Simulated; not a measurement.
HBCl, charge +1, singlet, geometry from GFN2-xTB (a state made from the parent by changing its charge); the program with HF/def2-SVPD.

Here is a job for the program.
Input:
```yaml
crystal:
  periodic: [false, false, false]
  atoms:
    - {symbol: B, position_ang: [-0.00000000, -0.00000000, -1.06806597]}
    - {symbol: Cl, position_ang: [0.00000000, 0.00000000, 0.44524711]}
    - {symbol: H, position_ang: [-0.00000000, -0.00000000, -2.22887109]}
basis:
  gaussian:
    orbitals: def2-SVPD
hamiltonian:
  xc: hf
total_charge: 1
```

Question: Write the output that the program gives for this input, abridged.

Answer: 
```
Functional definition: HF
599 factors; their error is unknown
mean field evaluation 1: about -13176.7701 eV, gradient 2.0e1 eV
mean field evaluation 2: about -13177.7828 eV, gradient 8.3e0 eV
mean field evaluation 4: about -13177.9639 eV, gradient 2.5e-1 eV
mean field evaluation 8: about -13178.3215 eV, gradient 2.0e-1 eV
mean field -13178.32152282 eV, -484.2943833764 hartree, gradient 3.3e-5 eV, S^2 0.000000; 0 other end points of the search recorded, 0 dependent functions left out
reference -13178.32152282 eV, -484.2943833764 hartree; 11, 11 occupied and 44, 44 virtual orbitals, 599 factors
Total energy: -13178.32152282 eV, -484.2943833764 hartree
```
